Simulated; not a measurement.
All-electron atom: Fm70+ in [Ar] 3d10 4s2 (the NIST ground configuration).

Method: Dirac Kohn-Sham, relativistic LDA (MacDonald-Vosko exchange, VWN5 correlation), spin-unpolarised, spherical densities, finite nucleus; Fermi nuclear charge, rms radius 5.89 fm (estimated from 0.836 A^(1/3) + 0.57 fm); computed with a radial shooting solver on a logarithmic mesh with Libxc functionals.

Energy parts (eV):
| part | energy |
|---|---|
| total | -821384.31 |
| kinetic | 1080612.10 |
| electron-nucleus | -2013744.48 |
| Hartree | 118980.47 |
| exchange-correlation | -7232.40 |

Orbitals (lengths in bohr, moments of r in powers of bohr; <r^-3> diverges for s and p1/2):
orbital  occ.  eigenvalue (eV)       <r^4>      <r>  <1/r>  <r^-3>  small-component weight
1s1/2       2        -145750.1   1.266e-07  0.01207  142.5       -                1.54e-01
2s1/2       2        -31908.17  0.00001622  0.04963  36.87       -                3.71e-02
2p1/2       2        -31085.85   8.972e-06  0.03964  36.89       -                3.73e-02
2p3/2       4        -25308.59  0.00001956  0.05088  25.10   47810                3.05e-02
3s1/2       2        -11487.27   0.0005323   0.1276  13.57       -                1.34e-02
3p1/2       2        -11119.02   0.0004380   0.1189  13.49       -                1.33e-02
3p3/2       4        -9694.196   0.0007453   0.1376  10.34   13000                1.14e-02
3d3/2       4        -9140.756   0.0004466   0.1176  10.22    2350                1.12e-02
3d5/2       6        -8858.966   0.0005165   0.1230  9.641    1721                1.08e-02
4s1/2       2        -5731.756    0.007097   0.2514  6.586       -                6.30e-03
4p1/2       0        -5568.217    0.006669   0.2453  6.514       -                6.23e-03
4p3/2       0        -5056.299    0.009792   0.2712  5.392    4911                5.59e-03
5s1/2       0        -3425.219     0.05155   0.4179  3.877       -                3.67e-03

The highest occupied level is 4s1/2 at -5731.8 eV. The electron density at the nucleus is 1.194e+07 e/bohr^3. For comparison, the ionisation energy in NIST's Atomic Spectra Database is 5760 eV (theoretical). In exact Kohn-Sham theory the highest level is minus the ionisation energy, but local and semilocal functionals leave it too shallow, through self-interaction and a potential that decays too fast; potentials with the right tail come closer. The density falls to 0.001 e/bohr^3 at r = 0.63 bohr.

Cost: the run behind this took 0.07 s (wall time) on one thread (processor not recorded).
